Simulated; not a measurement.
Someone proposes this structure and relaxes it. H8O3Si3 (intended: SMILES O[SiH](O)[SiH2]O[SiH3]), torsions set: O1-Si2-Si4-O5 = 0 deg, Si2-Si4-O5-Si6 = -60 deg, H7-O1-Si2-Si4 = 180 deg.

```xyz
14

O      0.9572    -1.5827    -0.6853
Si     0.0751    -0.2952    -1.3995
O     -1.5529    -0.7808    -1.6443
Si     0.1286     1.4848    -0.0523
O      1.0429     1.0964     1.3518
Si     0.2304    -0.2276     2.0900
H      0.8872    -2.3263    -1.3355
H      0.6828     0.0553    -2.6919
H     -1.9709    -0.0215    -2.1232
H      0.7558     2.6012    -0.7782
H     -1.2519     1.8365     0.3176
H      0.1939    -1.3800     1.1748
H      0.9594    -0.6200     3.3050
H     -1.1375     0.1600     2.4711
```
Charge 0, spin multiplicity 1.

Describe the outcome of relaxing it with PBE0/def2-TZVP, restricted.

After 82 energy evaluations the energy has fallen by 24.7 kcal/mol and the intended bonds are there. The end point (C1): minimum. The set torsions now read -49, 47, 172°.

Final geometry:
```xyz
14

O      0.9928    -1.3702    -1.0525
Si     0.0185    -0.2147    -1.6980
O     -1.4788    -0.8574    -1.9634
Si     0.0340     1.4905    -0.0779
O     -0.2626     0.9034     1.4235
Si     0.0903    -0.2460     2.5332
H      1.0445    -2.2196    -1.4953
H      0.5297     0.2607    -3.0227
H     -1.8938    -0.6691    -2.8057
H      1.3590     2.1750    -0.0990
H     -1.0054     2.5105    -0.3860
H     -0.4929    -1.5512     2.1317
H      1.5619    -0.3907     2.6841
H     -0.4971     0.1791     3.8281
```

Another start of this set ends 1.35 kcal/mol lower at this level (same bonds; that end against this one: another conformation, O–Si–Si–O torsions 39/161° against 49/69°; C1). Bonds are judged by distance (1.2 times the sum of covalent radii, 1.32 for bridging hydrogen, 1.5 where pieces are held stiffly; atoms across a flat four-ring of two O, N, S or halogen bridges, and doubly bridged s-block atoms, are not joined).
